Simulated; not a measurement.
`[CH3][Zn][CH]=S` + `[SiH3]S` → `[CH3][Zn][S][SiH3]` + `C=S`  (ligand exchange at a Zn–C bond)

Isolated molecules relaxed with PBE0-D4/def2-TZVP; ΔE leaves out vibrations. CCSD(T)/CBS adds triple-zeta CCSD(T) − MP2 to the extrapolated MP2 energy (def2 sets, frozen cores). This one scheme is used for every species. Functionals use def2-TZVPP. B3LYP here is the variant with VWN-RPA as its local correlation; programs differ in this. Scalar relativity is left out up to krypton. One conformer a species, not always the lowest.

`[CH3][Zn][CH]=S`:

Cartesian coordinates in Å:
```
C -1.497 -0.782 0.284
Zn 0.213 0.111 0.155
C 1.914 0.999 -0.168
S 2.246 1.169 -1.746
H -2.293 -0.065 0.497
H -1.489 -1.527 1.082
H -1.738 -1.288 -0.654
H 2.644 1.382 0.549
```

`[SiH3]S`:

Cartesian coordinates in Å:
```
Si -0.487 -0.202 -0.004
S 1.619 -0.145 -0.358
H -0.802 -0.103 1.444
H -0.925 -1.518 -0.528
H -1.193 0.889 -0.723
H 1.787 1.079 0.170
```

`[CH3][Zn][S][SiH3]`:

Cartesian coordinates in Å:
```
C 0.458 -2.189 -1.123
Zn -0.601 -0.753 -0.382
S -1.838 0.838 0.442
Si -0.282 2.133 1.092
H 1.334 -2.376 -0.500
H 0.796 -1.936 -2.130
H -0.130 -3.108 -1.176
H 0.561 2.609 -0.038
H 0.621 1.475 2.076
H -0.920 3.306 1.739
```

`C=S`:

```xyz
4

C    -0.032   -0.104   -0.013
S     0.440    1.413    0.175
H    -0.676   -0.414   -0.836
H     0.269   -0.895    0.674
```

```
             level  ΔE (kJ/mol)  difference from CCSD(T)/CBS
            B97M-V       -113.3                          0.8
          B3LYP-D4       -111.1                          3.0
        r2SCANh-D4       -114.1                          0.0
          BHLYP-D4       -118.1                         -4.0
            B2PLYP       -110.3                          3.8
             B3LYP       -108.9                          5.2
           r2SCAN0       -116.2                         -2.1
      MP2/def2-SVP       -115.3                         -1.2
    MP2/def2-QZVPP       -115.8                         -1.7
SCS-MP2/def2-QZVPP       -114.6                         -0.5
       CCSD(T)/CBS       -114.1                            0
```

Largest T1 diagnostic among the species: 0.017.

From PBE to PBE0 (25 % exact exchange), in def2-TZVPP and without D4, ΔE moves by −6.6 kJ/mol. Leaving LDA and LC-ωPBE aside and taking each functional with its dispersion term where it has one, the values, not all of them listed here, spread over 12.6 kJ/mol, from BHLYP-D4 to BLYP-D4.

CCSD(T)/CBS has its own doubt, a few kJ/mol, so smaller differences from it don't rank the levels.

Wall times of runs on species here (4 to 10 atoms): CCSD(T)/def2-SVP single point (2 runs), 0.3 to 0.45 s each on 2 threads; LC-wPBE/def2-TZVPP single point (3 runs), 0.75 to 2.1 s each on 2 to 4 threads; B3LYP-D4/def2-TZVPP single point (4 runs), 0.85 to 4.2 s each on 2 to 4 threads; B97M-V/def2-TZVPP single point (4 runs), 2.3 to 6 s each on 2 to 4 threads; PBE0-D4/def2-TZVP relaxation (4 runs), 3.9 to 24 s each on 2 to 4 threads; PBE0-D4/def2-TZVP vibrational analysis (4 runs), 12 s to 1.7 min each on 2 to 4 threads. They ran on various Arm Neoverse and Intel Xeon processors (where recorded). Some hosts were shared, so the times are rough. The program was a development build.
